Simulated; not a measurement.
Consider the formal hydrolysis of the Si–C bond: `C[Si](O)(O)Cl` + H₂O → `O[Si](O)(O)Cl` + CH₄.

Program: an electronic-structure code. Geometries: PBE0-D4/def2-TZVP. ΔE: electronic, gas phase. CCSD(T)/CBS is the MP2 limit (def2-TZVPP, def2-QZVPP) plus CCSD(T) − MP2 in def2-TZVPP, frozen cores. This one scheme is used for every species. DFT in def2-TZVPP. B3LYP here is the variant with VWN-RPA as its local correlation; programs differ in this. One conformer a species, not always the lowest.

`C[Si](O)(O)Cl`:

Z-matrix (Å, degrees):
```
C
Si 1 1.840
H 1 1.092 2 110.6
H 1 1.092 2 110.8 3 -120.3
H 1 1.092 2 109.8 3 119.7
O 2 1.636 1 114.0 3 -178.1
O 2 1.627 1 107.4 3 -57.1
Cl 2 2.071 1 109.4 3 62.9
H 6 0.958 2 117.5 1 -99.9
H 7 0.959 2 117.8 1 -173.2
```

H₂O:

Cartesian coordinates in Å:
```
O -0.114 -0.365 0.073
H 0.452 -0.061 -0.640
H -0.338 0.426 0.568
```

`O[Si](O)(O)Cl`:

Z-matrix (Å, degrees):
```
Si
O 1 1.620
O 1 1.620 2 109.6
O 1 1.620 2 109.6 3 120.3
Cl 1 2.059 2 109.4 3 -119.9
H 2 0.958 1 118.2 3 65.2
H 3 0.958 1 118.2 2 -174.4
H 4 0.958 1 118.2 2 65.4
```

CH₄:

Cartesian coordinates in Å:
```
C 0.000 0.000 0.000
H -0.219 -0.654 0.844
H -0.679 -0.227 -0.822
H 1.028 -0.158 -0.324
H -0.130 1.039 0.302
```

Question: Is it downhill or uphill in electronic energy at CCSD(T)/CBS, and by how much? (An estimate is asked.)

Answer: Computed: Downhill: ΔE = -104.8 kJ/mol.

Question: What do these levels give: revPBE-D4, B97M-V, B3LYP-D4, CAM-B3LYP-D4, revPBE, B3LYP? (Best estimate.)

Answer: Computed: revPBE-D4 -97.0, B97M-V -113.9, B3LYP-D4 -109.4, CAM-B3LYP-D4 -112.8, revPBE -99.7, B3LYP -112.7 kJ/mol.

Largest T1 diagnostic among the species: 0.011.

The D4 term adds +3.3 kJ/mol with B3LYP and +2.0 kJ/mol with PBE0; it sums over pairs of atoms, weighted by their polarisabilities, and B3LYP, whose exchange is more repulsive, gets the larger term. Leaving LDA and LC-ωPBE aside and taking each functional with its dispersion term where it has one, the values, not all of them listed here, spread over 18.1 kJ/mol, from BHLYP-D4 to revPBE-D4.

Wall times of runs on species here (3 to 10 atoms): revPBE-D4/def2-TZVPP single point (4 runs), 0.2 to 1.4 s each on 2 to 4 threads; PBE0-D4/def2-TZVPP single point (4 runs), 0.2 to 2 s each on 2 to 4 threads; B3LYP-D4/def2-TZVPP single point (4 runs), 0.25 to 3.1 s each on 2 to 4 threads; B97M-V/def2-TZVPP single point (4 runs), 0.55 to 4 s each on 2 to 4 threads; MP2/def2-QZVPP single point (2 runs), 7 to 11 s each on 4 threads; PBE0-D4/def2-TZVP vibrational analysis (4 runs), 0.8 to 70 s each on 2 to 4 threads. They ran on AMD EPYC 7R13 or AMD EPYC 9R45 (where recorded). Some hosts were shared with other jobs. The program was a development build.
